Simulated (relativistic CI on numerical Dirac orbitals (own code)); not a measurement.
Calculated at this level of theory: Dirac-Coulomb-Breit CI, KLI orbitals optimised for each configuration, QED by a radiative potential, unscaled Slater integrals (own radial code, finite nucleus).

Configuration list (outside the closed core [Kr] 4d10): 4f14 5s2 5p5, 4f14 5s 5p6, 4f14 5s2 5p4 5d, 4f14 5s2 5p4 5f, 4f14 5s 5p5 5d, 4f14 5s2 5p4 5g, 4f14 5s 5p5 5f, 4f13 5s2 5p6, 4f14 5p6 5d, 4f14 5s2 5p4 6s, 4f14 5s2 5p3 5d 5f, 4f14 5s 5p4 5d2, 4f14 5s 5p5 5g, 4f14 5s2 5p4 6p, 4f14 5p6 5f, 4f14 5p6 6s, 4f14 5s2 5p3 5f 6s, 4f14 5s 5p4 5d 6s, 4f13 5s2 5p5 5d, 4f14 5s 5p5 6s, 4f14 5s2 5p4 6d, 4f14 5p6 5g, 4f14 5s2 5p3 5f 5g, 4f14 5s 5p4 5d 5g, 4f14 5p5 5d2, 4f14 5p4 5d3, 4f14 5p4 5d2 5f, 4f14 5p4 5d2 5g, 4f14 5s2 5p3 5d 6s, 4f14 5s2 5p2 5d2 6s, 4f14 5s2 5p2 5d 5f 6s, 4f14 5s 5p3 5d2 6s, 4f14 5s2 5p2 5d 5g 6s, 4f14 5s 5p3 5d 5f 6s, 4f14 5s2 5p3 6s2, 4f14 5s2 5p2 5d 6s2, 4f14 5s2 5p2 5f 6s2, 4f14 5s 5p3 5d 6s2, 4f14 5s2 5p2 5g 6s2, 4f14 5s 5p3 5f 6s2. Double excitations out of closed p, d and f shells are left out; levels of such configurations are missing from the list, as are those of other unlisted configurations, and high levels can miss mixing partners. These lack a partner that the ground configuration has and come out too high: 4f13 5s2 5p6, 4f14 5s2 5p4 6s, 4f14 5s2 5p4 6p, 4f13 5s2 5p5 5d, 4f14 5s2 5p4 6d.

At this charge energies of transitions that change n are usually good to better than 1 %, and those within a shell (Δn = 0) to a few per cent.

Outline of the computed level scheme of No XXXVI. Lowest level of each configuration: 4f14 5s2 5p5 2P°_3/2 at 0.000 eV; 4f14 5s2 5p4 5d 4D_3/2 at 128.974 eV; 4f14 5s 5p6 2S_1/2 at 228.911 eV; 4f14 5s2 5p4 5f 2F°_5/2 at 325.479 eV; 4f14 5s 5p5 5d 4P°_1/2 at 357.724 eV.

Some strong electric-dipole decays among the lowest 45 levels: 4f14 5s2 5p4 5d 2S_1/2 → 4f14 5s2 5p5 2P°_3/2 (5.1e+12 s⁻¹); 4f14 5s2 5p4 5d 2D_5/2 → 4f14 5s2 5p5 2P°_3/2 (3.9e+12 s⁻¹); 4f14 5s2 5p4 5d 2P_3/2 → 4f14 5s2 5p5 2P°_3/2 (3.7e+12 s⁻¹); 4f14 5s2 5p4 5d 2P_1/2 → 4f14 5s2 5p5 2P°_1/2 (2.0e+12 s⁻¹); 4f14 5s2 5p4 5d 2D_3/2 → 4f14 5s2 5p5 2P°_1/2 (1.4e+12 s⁻¹); 4f14 5s 5p6 2S_1/2 → 4f14 5s2 5p5 2P°_3/2 (1.4e+12 s⁻¹); 4f14 5s2 5p4 5d 2D_5/2 → 4f14 5s2 5p5 2P°_3/2 (1.2e+12 s⁻¹); 4f14 5s 5p5 5d 4F°_7/2 → 4f14 5s2 5p4 5d 2F_7/2 (1.1e+12 s⁻¹).

LS names give the leading component of a level, which can be under half, so a name can repeat, a term be missing and a line seem to break the LS rules.

Time and hardware: the run behind this took 8.1 s (wall time) on one thread of Intel Xeon 6975P-C (Granite Rapids). The host was shared, so the time is rough.
